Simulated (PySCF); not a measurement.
**Telling isomers of C₆H₅NP₂ apart by NMR**

[PySCF 2.14: shieldings: GIAO PBE0/pcSseg-1; coordinates at the GFN2-xTB level; non-relativistic; in vacuum; fast rotation and ring inversion assumed for equivalent nuclei; a single conformation]

Shifts are taken against calculated references (same method and geometry level): TMS for 1H (31.72 ppm) and 13C (186.93 ppm). Splittings of carbon signals by F and P are missing where no couplings were computed. Where no couplings were computed, multiplicities follow the n + 1 count of equivalent neighbours, and m marks all less simple cases (inequivalent or close neighbours, rings, F or P nearby). Shifts are as computed. Against solution values, carbons near 30 ppm lie about +3 ppm off and those near 130 ppm about +5 ppm. Of 1211 compounds with measured shifts, 218 miss one by over three times the rms of a fit or turn the order of signals round; such compounds aren't used in these exercises.

(1) Tabulate the signals of `Cc1cpcpc1C#N`, `Cc1pccpc1C#N`, `Cc1cpc(C#N)pc1`, `Cc1pcpcc1C#N`, `Cc1pcc(C#N)cp1` and their relative energies.

(2) What is the quickest way to tell Cc1pccpc1C#N from Cc1cpc(C#N)pc1?

(3) What is the quickest way to tell Cc1pccpc1C#N from Cc1pcpcc1C#N?

(4) What is the quickest way to tell Cc1cpcpc1C#N from Cc1pccpc1C#N?

Answers

(1) 
```json
{"SMILES": "Cc1cpcpc1C#N", "carbon types": "3×C 2×CH 1×CH3", "δC": "191.4, 163.1, 153.8, 144.0, 125.1, 31.7", "δH": "10.83 (m, 1H), 9.38 (m, 1H), 3.02 (s, 3H)", "E rel. (kcal/mol)": "0.0"}
{"SMILES": "Cc1pccpc1C#N", "carbon types": "3×C 2×CH 1×CH3", "δC": "189.7, 169.8, 164.7, 149.2, 123.7, 31.1", "δH": "9.73 (m, 1H), 9.68 (m, 1H), 3.32 (m, 3H)", "E rel. (kcal/mol)": "3.5"}
{"SMILES": "Cc1cpc(C#N)pc1", "carbon types": "3×C 2×CH 1×CH3", "δC": "174.1, 163.7, 147.2, 125.7, 31.5", "δH": "9.28 (m, 2H), 2.83 (s, 3H)", "E rel. (kcal/mol)": "0.1"}
{"SMILES": "Cc1pcpcc1C#N", "carbon types": "3×C 2×CH 1×CH3", "δC": "199.8, 181.7, 168.6, 123.7, 123.5, 30.1", "δH": "11.04 (m, 1H), 9.79 (m, 1H), 3.29 (m, 3H)", "E rel. (kcal/mol)": "2.0"}
{"SMILES": "Cc1pcc(C#N)cp1", "carbon types": "3×C 2×CH 1×CH3", "δC": "223.5, 167.4, 125.4, 120.0, 32.1", "δH": "9.57 (m, 2H), 3.49 (m, 3H)", "E rel. (kcal/mol)": "3.7"}
```

Energies are electronic energies at PBE0/pcSseg-1 on these geometries, without zero-point or thermal terms, each for the one conformer computed, which needn't be the lowest.

(2) Count the carbon signals: 6 against 5. The first has a substituted aromatic carbon (C) at 189.7 ppm, the second a substituted aromatic carbon (C) at 174.1 ppm. In the proton spectra the most deshielded non-exchanging signals are 9.73 (m, 1H) and 9.28 (m, 2H).

(3) Both give the same number of carbon signals, with the same numbers of each carbon type, so the positions decide. The first has a substituted aromatic carbon (C) at 149.2 ppm, the second an aromatic CH at 199.8 ppm. Their most deshielded carbons lie at 189.7 and 199.8 ppm. In the proton spectra the most deshielded non-exchanging signals are 9.73 (m, 1H) and 11.04 (m, 1H).

(4) Both give the same number of carbon signals, with the same numbers of each carbon type, so the positions decide. The first has an aromatic CH at 191.4 ppm, the second a substituted aromatic carbon (C) at 189.7 ppm. In the proton spectra the most deshielded non-exchanging signals are 10.83 (m, 1H) and 9.73 (m, 1H).

Cost: 5 timed runs behind this (PBE0/pcSseg-1 NMR shielding; inputs of 14 atoms) took 32 s to 1.9 min of wall time each (median 76 s), on one thread of various Arm Neoverse and Intel Xeon processors (where recorded). Some hosts were shared with other jobs.
